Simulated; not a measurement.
Species: Pu4+. Configuration: [Rn] 5f4 (the NIST ground configuration). Method: Dirac Kohn-Sham, PBE, spin-unpolarised, spherical densities, finite nucleus; open shells fill j = l - 1/2 first; Fermi nuclear charge, rms radius 5.8948 fm; computed with a radial shooting solver on a logarithmic mesh with Libxc functionals.

Radial electron density D(r) = 4 pi r^2 rho(r):

r (bohr)  D(r) (e/bohr)
0.001291          35.47
0.001721          49.86
0.002314          68.71
0.003112          91.06
0.00415           114.1
0.00558           134.7
0.007442          146.3
0.01001           145.6
0.01345           135.2
0.01794           129.1
0.02412           142.7
0.03217           170.9
0.04326           182.2
0.05816           159.5
0.07757           149.7
0.1043            175.3
0.1391            161.2
0.187             113.9
0.2514            125.0
0.3353            115.3
0.4508            60.51
0.6013            42.72
0.8085            32.96
1.087             18.44
1.45              11.22
1.949             5.054
2.6               1.148
3.495           0.09861
4.699          0.002465

D(r) has 4 maxima, at r = 0.00846, 0.0409, 0.114, 0.281 bohr, and minima at 0.0175, 0.0716, 0.203 bohr, inside which lie 2.08, 10.83, 30.27 electrons.

The run behind this took 0.21 s of wall time on one thread (processor not recorded).
